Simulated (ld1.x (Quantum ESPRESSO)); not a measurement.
## PBEsol RRKJ dataset for Po, scalar-relativistic all-electron reference.

The input file (ld1.x (Quantum ESPRESSO) 7.5):

```
&input
   title='Po', zed=84., rel=1, dft='PBESOL', iswitch=3,
   config='[Xe] 4f14 5d10 6s2 6p3.5',
   nld=3, rlderiv=2.00, eminld=-5.0, emaxld=5.0, deld=0.02
 /
 &inputp
   pseudotype=2, tm=.false., rho0=0.02, lloc=2,
   nlcc=.false.,
   file_pseudopw='Po.UPF', file_wfcaegen='ae.wfc', file_wfcncgen='nc.wfc', file_beta='beta', file_chi='chi'
 /
3
6S  1  0   2.00   0.00  1.75  1.75  0.0
6P  2  1   3.50   0.00  1.85  1.85  0.0
5D  3  2  10.00   0.00  1.20  1.20  0.0
 &test
   configts(1)='5d10 6s2 6p3.5'
 /
```

Command:

```bash
ld1.x < Po.in > Po.out
```

Output (shortened: banner, matrices, multipoles, cross overlaps and the repeated all-electron block are left out):

```
Program LD1 v.7.5
     --------------------------- All-electron run ----------------------------

     Po
     scalar relativistic calculation

     atomic number is 84.00
     dft =PBESOL   lsd =0 sic =0 latt =0  beta=0.20 tr2=1.0E-14
     Exchange-correlation= PBESOL
                           (   1   4  10   8   0   0   0)
     mesh =1283 r(mesh) =  98.90732 a.u. xmin = -7.00 dx = 0.01250
     1 Ry =  13.60569312 eV, c = 137.03599908

     n l     nl                  e(Ry)          e(Ha)          e(eV)
     1 0     1S 1( 2.00)     -6854.7116     -3427.3558    -93263.1031
     2 0     2S 1( 2.00)     -1237.4114      -618.7057    -16835.8402
     2 1     2P 1( 6.00)     -1055.3649      -527.6825    -14358.9716
     3 0     3S 1( 2.00)      -300.5363      -150.2681     -4089.0042
     3 1     3P 1( 6.00)      -248.7308      -124.3654     -3384.1551
     4 0     4S 1( 2.00)       -70.1008       -35.0504      -953.7701
     4 1     4P 1( 6.00)       -53.1352       -26.5676      -722.9409
     3 2     3D 1(10.00)      -197.5707       -98.7853     -2688.0862
     5 0     5S 1( 2.00)       -12.9388        -6.4694      -176.0409
     5 1     5P 1( 6.00)        -8.1046        -4.0523      -110.2692
     4 2     4D 1(10.00)       -34.0201       -17.0100      -462.8664
     4 3     4F 1(14.00)       -13.0313        -6.5157      -177.3004
     5 2     5D 1(10.00)        -2.7426        -1.3713       -37.3146
     6 0     6S 1( 2.00)        -1.5348        -0.7674       -20.8823
     6 1     6P 1( 3.50)        -0.6770        -0.3385        -9.2106

     final scf error:  2.3E-15 reached in  26 iterations

     Etot =  -44373.527421 Ry,  -22186.763710 Ha, -603732.596875 eV

     Ekin =   50534.464021 Ry,   25267.232011 Ha,  687556.409608 eV
     Encl = -111065.160078 Ry,  -55532.580039 Ha,-1511118.484671 eV
     Eh   =   16950.928428 Ry,    8475.464214 Ha,  230629.130341 eV
     Exc  =    -793.759793 Ry,    -396.879896 Ha,  -10799.652152 eV

     normalization and overlap integrals

     s(1S/1S) =  1.000000  <r> =   0.0155  <r2> =    0.0003  r(max) =   0.0095
     s(2S/2S) =  1.000000  <r> =   0.0654  <r2> =    0.0051  r(max) =   0.0554
     s(2P/2P) =  1.000000  <r> =   0.0597  <r2> =    0.0044  r(max) =   0.0465
     s(3S/3S) =  1.000000  <r> =   0.1687  <r2> =    0.0326  r(max) =   0.1563
     s(3P/3P) =  1.000000  <r> =   0.1711  <r2> =    0.0340  r(max) =   0.1563
     s(4S/4S) =  1.000000  <r> =   0.3701  <r2> =    0.1545  r(max) =   0.3479
     s(4P/4P) =  1.000000  <r> =   0.3955  <r2> =    0.1777  r(max) =   0.3703
     s(3D/3D) =  1.000000  <r> =   0.1551  <r2> =    0.0282  r(max) =   0.1280
     s(5S/5S) =  1.000000  <r> =   0.8089  <r2> =    0.7325  r(max) =   0.7552
     s(5P/5P) =  1.000000  <r> =   0.9207  <r2> =    0.9544  r(max) =   0.8346
     s(4D/4D) =  1.000000  <r> =   0.4144  <r2> =    0.1980  r(max) =   0.3750
     s(4F/4F) =  1.000000  <r> =   0.4290  <r2> =    0.2191  r(max) =   0.3351
     s(5D/5D) =  1.000000  <r> =   1.1743  <r2> =    1.5891  r(max) =   0.9942
     s(6S/6S) =  1.000000  <r> =   2.0345  <r2> =    4.6648  r(max) =   1.7890
     s(6P/6P) =  1.000000  <r> =   2.7051  <r2> =    8.3579  r(max) =   2.2686

     ------------------------ End of All-electron run ------------------------

     --------------------- Generating NC pseudopotential ---------------------

      Generating local pot.: lloc=2, matching radius rcloc =   1.2000

      Wfc   6S  rcut= 1.767  Estimated cut-off energy=       14.17 Ry
      Using 4 Bessel functions for this wfc, rho(0) = 0.020
      This function has    0 nodes for 0 < r <    1.767

      Wfc   6P  rcut= 1.857  Estimated cut-off energy=       49.11 Ry
      This function has    0 nodes for 0 < r <    1.857

     ------------------- End of pseudopotential generation -------------------

     Computing logarithmic derivative in   1.98964
     Message from routine run_pseudo:
     Warning: convergence not achieved
     Computing logarithmic derivative in   1.98964
     Computing the partial wave expansion
     R is outside the sphere for l=    0 j= 0.00
     R is outside the sphere for l=    1 j= 0.00
       no projector for channel:   2

     ---------------------- Testing the pseudopotential ----------------------

     Po
     scalar relativistic calculation

     atomic number is 84.00   valence charge is 16.00
     dft =PBESOL   lsd =0 sic =0 latt =0  beta=0.20 tr2=1.0E-14
     mesh =1283 r(mesh) =  98.90732 xmin = -7.00 dx = 0.01250

     n l     nl             e AE (Ry)        e PS (Ry)    De AE-PS (Ry)
     3 2     5D   1(10.00)       -2.74257       -2.74260        0.00003
     1 0     6S   1( 2.00)       -1.53482       -1.53483        0.00001
     2 1     6P   1( 3.50)       -0.67697       -0.67697        0.00000

     eps = 3.9E-11  iter =201

     Etot =  -44373.527421 Ry,  -22186.763710 Ha, -603732.596875 eV
     Etotps =  -164.363989 Ry,     -82.181994 Ha,   -2236.285990 eV

     Ekin =      87.797734 Ry,      43.898867 Ha,    1194.549028 eV
     Encl =    -376.719636 Ry,    -188.359818 Ha,   -5125.531767 eV
     Ehrt =     136.765334 Ry,      68.382667 Ha,    1860.787164 eV
     Ecxc =     -17.122476 Ry,      -8.561238 Ha,    -232.963155 eV
     Epseu=       4.915056 Ry,       2.457528 Ha,      66.872740 eV

     ---------------------- End of pseudopotential test ----------------------
```

Note: ghost states, extra bound levels that the all-electron valence spectrum of the same l lacks: s at -99.9 eV, p at -25.9 eV. A true bound ghost makes a file unfit for plane-wave use.

Generation and configuration tests took about 3 s on one core of a shared server CPU.

Transferability test of the new file with ld1.x, input:

```
&input
   title='Po', zed=84., rel=1, dft='PBESOL', iswitch=2,
   config='[Xe] 4f14 5d10 6s2 6p3.5'
 /
 &test
   file_pseudo='Po.UPF', nconf=8,
   configts(1)='5d10 6s2 6p3.5',
   configts(2)='5d10 6s2 6p4',
   configts(3)='5d10 6s2 6p3',
   configts(4)='5d10 6s2 6p2',
   configts(5)='5d10 6s1 6p5',
   configts(6)='5d10 6s2 6p0',
   configts(7)='5d10 6s0 6p6',
   configts(8)='5d9 6s2 6p5'
 /
```

```bash
ld1.x < Po.test.in > Po.test.out
```

Pseudopotential blocks of its output, shortened (energy terms left out; the distinct warnings before each block abridged to one line each):

```
     Warning: convergence not achieved
     ---------------------- Testing the pseudopotential ----------------------

     n l     nl             e AE (Ry)        e PS (Ry)    De AE-PS (Ry)
     3 2     5D   1(10.00)       -2.74257       -2.74260        0.00003
     1 0     6S   1( 2.00)       -1.53482       -1.53483        0.00001
     2 1     6P   1( 3.50)       -0.67697       -0.67697        0.00000

     eps = 6.2E-11  iter =201

     Etot =  -44373.527421 Ry,  -22186.763710 Ha, -603732.596875 eV
     Etotps =  -164.363989 Ry,     -82.181994 Ha,   -2236.285990 eV

     ---------------------- End of pseudopotential test ----------------------

          Warning: convergence not achieved
     ---------------------- Testing the pseudopotential ----------------------

     n l     nl             e AE (Ry)        e PS (Ry)    De AE-PS (Ry)
     3 2     5D   1(10.00)       -2.44046       -2.43876       -0.00170
     1 0     6S   1( 2.00)       -1.24741       -1.24666       -0.00076
     2 1     6P   1( 4.00)       -0.41520       -0.41478       -0.00042

     eps = 1.6E-12  iter =201

     Etot =  -44373.799510 Ry,  -22186.899755 Ha, -603736.298829 eV
     Etotps =  -164.636098 Ry,     -82.318049 Ha,   -2239.988224 eV
     dEtot_ae =      -0.272089 Ry
     dEtot_ps =      -0.272109 Ry,   Delta E=       0.000021 Ry

     ---------------------- End of pseudopotential test ----------------------

          Warning: convergence not achieved
     ---------------------- Testing the pseudopotential ----------------------

     n l     nl             e AE (Ry)        e PS (Ry)    De AE-PS (Ry)
     3 2     5D   1(10.00)       -3.06929       -3.07069        0.00140
     1 0     6S   1( 2.00)       -1.84217       -1.84302        0.00085
     2 1     6P   1( 3.00)       -0.95674       -0.95723        0.00049

     eps = 3.5E-10  iter =201

     Etot =  -44373.119866 Ry,  -22186.559933 Ha, -603727.051811 eV
     Etotps =  -163.956117 Ry,     -81.978059 Ha,   -2230.736614 eV
     dEtot_ae =       0.407555 Ry
     dEtot_ps =       0.407872 Ry,   Delta E=      -0.000317 Ry

     ---------------------- End of pseudopotential test ----------------------

          Warning: convergence not achieved
     ---------------------- Testing the pseudopotential ----------------------

     n l     nl             e AE (Ry)        e PS (Ry)    De AE-PS (Ry)
     3 2     5D   1(10.00)       -3.78349       -3.78515        0.00167
     1 0     6S   1( 2.00)       -2.50417       -2.50629        0.00212
     2 1     6P   1( 2.00)       -1.55940       -1.56047        0.00107

     eps = 5.6E-11  iter =201

     Etot =  -44371.866711 Ry,  -22185.933355 Ha, -603710.001762 eV
     Etotps =  -162.701492 Ry,     -81.350746 Ha,   -2213.666573 eV
     dEtot_ae =       1.660710 Ry
     dEtot_ps =       1.662497 Ry,   Delta E=      -0.001786 Ry

     ---------------------- End of pseudopotential test ----------------------

          Warning: convergence not achieved
     ---------------------- Testing the pseudopotential ----------------------

     n l     nl             e AE (Ry)        e PS (Ry)    De AE-PS (Ry)
     3 2     5D   1(10.00)       -2.55614       -2.56047        0.00434
     1 0     6S   1( 1.00)       -1.31941       -1.32055        0.00114
     2 1     6P   1( 5.00)       -0.46234       -0.46268        0.00035

     eps = 2.1E-11  iter =201

     Etot =  -44372.954883 Ry,  -22186.477441 Ha, -603724.807097 eV
     Etotps =  -163.791136 Ry,     -81.895568 Ha,   -2228.491932 eV
     dEtot_ae =       0.572538 Ry
     dEtot_ps =       0.572853 Ry,   Delta E=      -0.000315 Ry

     ---------------------- End of pseudopotential test ----------------------

          Warning: convergence not achieved
     ---------------------- Testing the pseudopotential ----------------------

     n l     nl             e AE (Ry)        e PS (Ry)    De AE-PS (Ry)
     3 2     5D   1(10.00)       -5.40226       -5.38747       -0.01479  !
     1 0     6S   1( 2.00)       -3.96500       -3.96330       -0.00170
     2 1     6P   1( 0.00)       -2.88957       -2.88480       -0.00477

     eps = 5.1E-12  iter =201

     Etot =  -44367.443111 Ry,  -22183.721555 Ha, -603649.815614 eV
     Etotps =  -158.276965 Ry,     -79.138482 Ha,   -2153.467814 eV
     dEtot_ae =       6.084310 Ry
     dEtot_ps =       6.087024 Ry,   Delta E=      -0.002713 Ry

     ---------------------- End of pseudopotential test ----------------------

          ---------------------- Testing the pseudopotential ----------------------

     n l     nl             e AE (Ry)        e PS (Ry)    De AE-PS (Ry)
     3 2     5D   1(10.00)       -2.66652       -2.67915        0.01263  !
     1 0     6S   1( 0.00)       -1.38684       -1.39062        0.00378
     2 1     6P   1( 6.00)       -0.50650       -0.50777        0.00127

     eps = 4.2E-15  iter = 22

     Etot =  -44372.086198 Ry,  -22186.043099 Ha, -603712.988031 eV
     Etotps =  -162.920698 Ry,     -81.460349 Ha,   -2216.649024 eV
     dEtot_ae =       1.441223 Ry
     dEtot_ps =       1.443290 Ry,   Delta E=      -0.002067 Ry

     ---------------------- End of pseudopotential test ----------------------

          Warning: convergence not achieved
     ---------------------- Testing the pseudopotential ----------------------

     n l     nl             e AE (Ry)        e PS (Ry)    De AE-PS (Ry)
     3 2     5D   1( 9.00)       -2.77152       -2.81780        0.04628  !
     1 0     6S   1( 2.00)       -1.38748       -1.39515        0.00767  !
     2 1     6P   1( 5.00)       -0.48733       -0.48844        0.00111

     eps = 2.0E-10  iter =201

     Etot =  -44371.645525 Ry,  -22185.822763 Ha, -603706.992376 eV
     Etotps =  -162.460082 Ry,     -81.230041 Ha,   -2210.382026 eV
     dEtot_ae =       1.881896 Ry
     dEtot_ps =       1.903906 Ry,   Delta E=      -0.022010 Ry

     ---------------------- End of pseudopotential test ----------------------
```
